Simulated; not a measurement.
Born–Oppenheimer molecular dynamics of C2H10AlBSSi (16 atoms, charge 0, multiplicity 1). It starts from a relaxed structure.

The calculation used RKS B3LYP-D4/STO-3G.

| Quantity | Value |
| --- | --- |
| ensemble | NVT, Nosé–Hoover chain |
| time step | 0.5 fs |
| steps asked | 143 |
| set temperature | 200 K |
| thermostat | time constant 100 fs, chain length 3 (defaults) |
| seed | 66974 |

Frames 1 fs apart, positions in Å, forces in eV/Å.

Velocities at 15 fs (Å/ps):

```
B -0.63 2.64 7.97
Al -0.08 -1.51 -2.69
Si -0.23 2.99 0.71
C 0.47 0.10 3.80
S -0.55 -1.07 -1.99
C -1.53 -1.51 -0.99
H 1.70 -1.50 -1.04
H -3.92 -5.51 0.93
H -5.94 -9.17 -12.11
H 2.57 -7.40 6.84
H 1.97 2.41 5.02
H 13.11 5.57 -1.85
H 13.35 -15.44 1.28
H 20.50 12.25 -1.05
H -5.22 -7.86 -6.18
H 7.24 6.12 4.74
```

```xyz
16
Properties=species:S:1:pos:R:3:forces:R:3 time_fs=15 energy_less_start_eV=0.176 T=104
B -1.567 -1.341 1.224 0.10 0.66 1.01
Al 0.446 -1.496 1.301 0.05 -0.40 -0.58
Si 1.933 -0.183 0.128 -0.21 0.62 -0.02
C 1.163 1.255 -0.874 0.95 0.00 0.14
S -0.149 0.828 -2.059 -0.51 -0.03 -0.30
C -1.524 0.749 -0.865 0.69 1.06 -0.46
H -2.111 -0.691 2.071 0.13 -0.30 -0.62
H -2.281 -1.957 0.543 -0.15 -0.24 -0.19
H 1.095 -2.711 1.900 -0.04 -0.03 0.32
H 2.934 0.497 0.929 0.02 -0.13 0.12
H 2.685 -0.966 -0.824 0.06 -0.10 -0.10
H 1.964 1.728 -1.481 -0.22 -0.13 0.22
H 0.806 2.038 -0.187 -0.09 0.08 -0.03
H -2.458 0.817 -1.430 -0.36 -0.46 0.03
H -1.454 -0.202 -0.291 -0.41 0.05 0.38
H -1.496 1.638 -0.196 0.00 -0.62 0.09
16
Properties=species:S:1:pos:R:3:forces:R:3 time_fs=16 energy_less_start_eV=0.194 T=94
B -1.567 -1.338 1.232 0.05 0.27 0.52
Al 0.445 -1.498 1.298 0.04 -0.39 -0.57
Si 1.933 -0.180 0.129 -0.17 0.48 0.03
C 1.164 1.255 -0.871 1.43 -0.25 -0.57
S -0.149 0.827 -2.061 -0.38 0.01 -0.14
C -1.525 0.747 -0.866 1.31 1.14 0.04
H -2.109 -0.693 2.067 -0.03 -0.10 -0.37
H -2.286 -1.963 0.543 0.07 -0.04 0.03
H 1.089 -2.720 1.889 -0.04 -0.02 0.31
H 2.937 0.489 0.936 -0.01 -0.11 0.10
H 2.687 -0.964 -0.819 0.06 -0.11 -0.12
H 1.976 1.732 -1.482 -0.55 -0.31 0.45
H 0.819 2.023 -0.185 -0.35 0.54 0.31
H -2.440 0.827 -1.431 -0.98 -0.43 -0.28
H -1.461 -0.209 -0.295 -0.42 0.18 0.31
H -1.488 1.641 -0.191 -0.03 -0.85 -0.06
16
Properties=species:S:1:pos:R:3:forces:R:3 time_fs=17 energy_less_start_eV=0.204 T=89
B -1.568 -1.335 1.241 0.06 -0.19 -0.06
Al 0.445 -1.499 1.296 0.03 -0.40 -0.53
Si 1.932 -0.176 0.130 -0.10 0.31 0.07
C 1.166 1.255 -0.867 1.57 -0.41 -0.95
S -0.150 0.826 -2.063 -0.25 0.05 0.02
C -1.525 0.747 -0.867 1.55 0.97 0.24
H -2.107 -0.697 2.060 -0.24 0.15 -0.02
H -2.289 -1.970 0.544 0.28 0.15 0.25
H 1.083 -2.730 1.882 -0.04 0.01 0.28
H 2.939 0.480 0.944 -0.04 -0.08 0.08
H 2.690 -0.963 -0.816 0.04 -0.09 -0.11
H 1.982 1.734 -1.478 -0.67 -0.37 0.50
H 0.828 2.014 -0.181 -0.51 0.81 0.49
H -2.431 0.833 -1.435 -1.22 -0.38 -0.38
H -1.472 -0.215 -0.296 -0.40 0.30 0.21
H -1.481 1.635 -0.186 -0.06 -0.83 -0.08
16
Properties=species:S:1:pos:R:3:forces:R:3 time_fs=18 energy_less_start_eV=0.182 T=101
B -1.568 -1.332 1.250 0.13 -0.57 -0.55
Al 0.445 -1.501 1.292 0.03 -0.42 -0.48
Si 1.932 -0.173 0.130 -0.02 0.11 0.09
C 1.169 1.255 -0.865 1.30 -0.37 -0.87
S -0.151 0.825 -2.065 -0.11 0.08 0.17
C -1.524 0.748 -0.868 1.24 0.62 0.01
H -2.107 -0.699 2.052 -0.44 0.40 0.30
H -2.291 -1.976 0.547 0.42 0.27 0.39
H 1.076 -2.739 1.877 -0.04 0.06 0.25
H 2.941 0.470 0.953 -0.06 -0.05 0.06
H 2.693 -0.963 -0.813 0.00 -0.05 -0.07
H 1.982 1.732 -1.470 -0.53 -0.28 0.38
H 0.833 2.012 -0.172 -0.50 0.74 0.39
H -2.433 0.835 -1.442 -0.98 -0.34 -0.20
H -1.488 -0.218 -0.296 -0.34 0.36 0.11
H -1.475 1.623 -0.183 -0.09 -0.57 0.03
16
Properties=species:S:1:pos:R:3:forces:R:3 time_fs=19 energy_less_start_eV=0.146 T=121
B -1.569 -1.329 1.258 0.21 -0.74 -0.80
Al 0.445 -1.503 1.289 0.02 -0.44 -0.42
Si 1.931 -0.170 0.131 0.07 -0.11 0.11
C 1.173 1.254 -0.863 0.68 -0.15 -0.39
S -0.152 0.824 -2.067 0.02 0.10 0.31
C -1.522 0.749 -0.869 0.56 0.17 -0.50
H -2.112 -0.698 2.048 -0.53 0.54 0.49
H -2.288 -1.979 0.553 0.44 0.30 0.42
H 1.068 -2.748 1.874 -0.05 0.12 0.21
H 2.943 0.460 0.963 -0.08 -0.02 0.04
H 2.696 -0.964 -0.811 -0.05 0.00 -0.03
H 1.978 1.728 -1.458 -0.19 -0.06 0.09
H 0.833 2.017 -0.159 -0.36 0.38 0.04
H -2.445 0.834 -1.451 -0.40 -0.29 0.16
H -1.506 -0.218 -0.294 -0.25 0.35 0.04
H -1.470 1.604 -0.178 -0.10 -0.14 0.23
16
Properties=species:S:1:pos:R:3:forces:R:3 time_fs=20 energy_less_start_eV=0.133 T=129
B -1.569 -1.328 1.266 0.26 -0.64 -0.72
Al 0.445 -1.505 1.285 0.01 -0.45 -0.36
Si 1.931 -0.166 0.132 0.15 -0.33 0.13
C 1.178 1.253 -0.861 -0.11 0.10 0.25
S -0.153 0.823 -2.069 0.14 0.12 0.43
C -1.520 0.750 -0.870 -0.19 -0.24 -1.03
H -2.121 -0.691 2.047 -0.48 0.51 0.46
H -2.281 -1.979 0.564 0.35 0.22 0.34
H 1.060 -2.756 1.874 -0.05 0.17 0.17
H 2.944 0.449 0.973 -0.09 0.02 0.02
H 2.699 -0.964 -0.810 -0.09 0.05 0.02
H 1.971 1.724 -1.445 0.26 0.21 -0.26
H 0.829 2.025 -0.146 -0.15 -0.07 -0.38
H -2.461 0.831 -1.459 0.23 -0.22 0.53
H -1.527 -0.214 -0.292 -0.13 0.27 -0.01
H -1.465 1.585 -0.172 -0.10 0.30 0.42
16
Properties=species:S:1:pos:R:3:forces:R:3 time_fs=21 energy_less_start_eV=0.142 T=124
B -1.569 -1.326 1.272 0.25 -0.28 -0.36
Al 0.445 -1.508 1.282 -0.01 -0.44 -0.29
Si 1.931 -0.163 0.133 0.22 -0.54 0.16
C 1.183 1.252 -0.859 -0.79 0.31 0.72
S -0.154 0.822 -2.071 0.27 0.12 0.54
C -1.518 0.751 -0.872 -0.76 -0.47 -1.27
H -2.135 -0.679 2.052 -0.27 0.31 0.24
H -2.271 -1.977 0.577 0.16 0.05 0.16
H 1.052 -2.762 1.875 -0.04 0.20 0.14
H 2.944 0.439 0.983 -0.10 0.05 0.00
H 2.700 -0.965 -0.808 -0.12 0.09 0.05
H 1.967 1.721 -1.435 0.61 0.44 -0.54
H 0.824 2.033 -0.137 0.02 -0.42 -0.70
H -2.474 0.825 -1.461 0.67 -0.12 0.74
H -1.548 -0.208 -0.291 0.01 0.12 -0.05
H -1.461 1.568 -0.162 -0.11 0.58 0.48
16
Properties=species:S:1:pos:R:3:forces:R:3 time_fs=22 energy_less_start_eV=0.149 T=120
B -1.569 -1.325 1.279 0.22 0.19 0.13
Al 0.445 -1.510 1.278 -0.04 -0.41 -0.23
Si 1.931 -0.160 0.134 0.25 -0.71 0.21
C 1.187 1.252 -0.857 -1.10 0.49 0.80
S -0.154 0.821 -2.072 0.38 0.12 0.62
C -1.516 0.752 -0.875 -1.03 -0.43 -1.08
H -2.152 -0.665 2.058 0.00 0.04 -0.07
H -2.259 -1.975 0.593 -0.08 -0.16 -0.06
H 1.044 -2.766 1.877 -0.03 0.21 0.11
H 2.943 0.429 0.993 -0.09 0.08 -0.01
H 2.701 -0.964 -0.806 -0.13 0.11 0.06
H 1.968 1.722 -1.429 0.69 0.49 -0.62
H 0.819 2.037 -0.134 0.12 -0.58 -0.82
H -2.481 0.818 -1.457 0.81 0.02 0.74
H -1.570 -0.200 -0.289 0.15 -0.04 -0.06
H -1.459 1.556 -0.147 -0.12 0.59 0.30
16
Properties=species:S:1:pos:R:3:forces:R:3 time_fs=23 energy_less_start_eV=0.146 T=122
B -1.568 -1.324 1.286 0.17 0.63 0.57
Al 0.445 -1.513 1.274 -0.07 -0.35 -0.18
Si 1.931 -0.157 0.135 0.25 -0.85 0.27
C 1.190 1.252 -0.854 -0.97 0.63 0.42
S -0.155 0.820 -2.074 0.48 0.12 0.68
C -1.515 0.752 -0.879 -0.97 -0.21 -0.48
H -2.168 -0.650 2.064 0.27 -0.22 -0.34
H -2.248 -1.974 0.607 -0.29 -0.36 -0.26
H 1.034 -2.768 1.881 0.00 0.19 0.10
H 2.941 0.420 1.003 -0.09 0.11 -0.02
H 2.701 -0.962 -0.804 -0.11 0.12 0.04
H 1.976 1.728 -1.430 0.44 0.34 -0.44
H 0.815 2.036 -0.139 0.11 -0.51 -0.72
H -2.481 0.811 -1.446 0.62 0.16 0.52
H -1.591 -0.193 -0.288 0.29 -0.19 -0.07
H -1.458 1.550 -0.129 -0.13 0.38 -0.06
16
Properties=species:S:1:pos:R:3:forces:R:3 time_fs=24 energy_less_start_eV=0.150 T=120
B -1.567 -1.322 1.293 0.09 0.89 0.78
Al 0.445 -1.516 1.270 -0.11 -0.27 -0.14
Si 1.930 -0.155 0.136 0.23 -0.94 0.34
C 1.193 1.252 -0.851 -0.53 0.67 -0.28
S -0.155 0.819 -2.075 0.56 0.11 0.71
C -1.515 0.752 -0.884 -0.62 0.04 0.35
H -2.183 -0.638 2.066 0.45 -0.39 -0.51
H -2.239 -1.976 0.620 -0.40 -0.46 -0.36
H 1.026 -2.769 1.885 0.04 0.16 0.09
H 2.939 0.412 1.013 -0.07 0.14 -0.03
H 2.699 -0.959 -0.801 -0.07 0.10 0.00
H 1.989 1.737 -1.434 -0.01 0.06 -0.12
H 0.812 2.030 -0.150 0.01 -0.22 -0.42
H -2.475 0.806 -1.430 0.16 0.30 0.13
H -1.609 -0.188 -0.288 0.42 -0.29 -0.08
H -1.457 1.547 -0.112 -0.14 0.09 -0.48
16
Properties=species:S:1:pos:R:3:forces:R:3 time_fs=25 energy_less_start_eV=0.177 T=106
B -1.567 -1.320 1.301 -0.01 0.88 0.71
Al 0.445 -1.518 1.266 -0.15 -0.18 -0.10
Si 1.931 -0.152 0.137 0.18 -1.00 0.41
C 1.195 1.253 -0.848 -0.03 0.56 -1.07
S -0.156 0.818 -2.076 0.63 0.10 0.73
C -1.515 0.753 -0.888 -0.14 0.18 1.15
H -2.192 -0.629 2.064 0.52 -0.44 -0.52
H -2.235 -1.983 0.628 -0.36 -0.41 -0.31
H 1.017 -2.768 1.890 0.08 0.11 0.09
H 2.935 0.405 1.023 -0.06 0.16 -0.03
H 2.697 -0.955 -0.798 -0.02 0.06 -0.05
H 2.001 1.747 -1.440 -0.44 -0.21 0.20
H 0.810 2.022 -0.166 -0.17 0.21 0.00
H -2.468 0.804 -1.412 -0.42 0.42 -0.31
H -1.622 -0.185 -0.289 0.52 -0.31 -0.11
H -1.458 1.546 -0.100 -0.13 -0.13 -0.78
16
Properties=species:S:1:pos:R:3:forces:R:3 time_fs=26 energy_less_start_eV=0.207 T=90
B -1.566 -1.317 1.310 -0.11 0.61 0.36
Al 0.445 -1.521 1.262 -0.20 -0.08 -0.05
Si 1.931 -0.150 0.138 0.11 -1.01 0.47
C 1.197 1.254 -0.845 0.31 0.36 -1.69
S -0.156 0.818 -2.077 0.68 0.09 0.72
C -1.515 0.753 -0.891 0.20 0.15 1.65
H -2.197 -0.624 2.057 0.46 -0.35 -0.40
H -2.233 -1.994 0.635 -0.20 -0.24 -0.13
H 1.009 -2.766 1.896 0.12 0.05 0.09
H 2.932 0.400 1.032 -0.04 0.18 -0.03
H 2.694 -0.950 -0.795 0.04 0.02 -0.10
H 2.009 1.754 -1.444 -0.70 -0.39 0.40
H 0.805 2.016 -0.182 -0.33 0.60 0.39
H -2.464 0.806 -1.398 -0.84 0.47 -0.64
H -1.631 -0.186 -0.291 0.59 -0.28 -0.15
H -1.461 1.543 -0.095 -0.09 -0.20 -0.89
```

Of the whole run (72 fs, mean temperature of the second half 103 K): The conserved energy stayed within 0.13 meV per atom of its start (net change 0.056 meV per atom), so the integration is sound. The mean temperature of the second half is 49 % below the set value. A run of 0.071 ps of so small a system gives no equilibrium averages. Limits of this set-up: minimal basis.

The run took 8.6 min on 1 thread of Arm Neoverse V2 (shared host), peak memory 0.14 GiB.
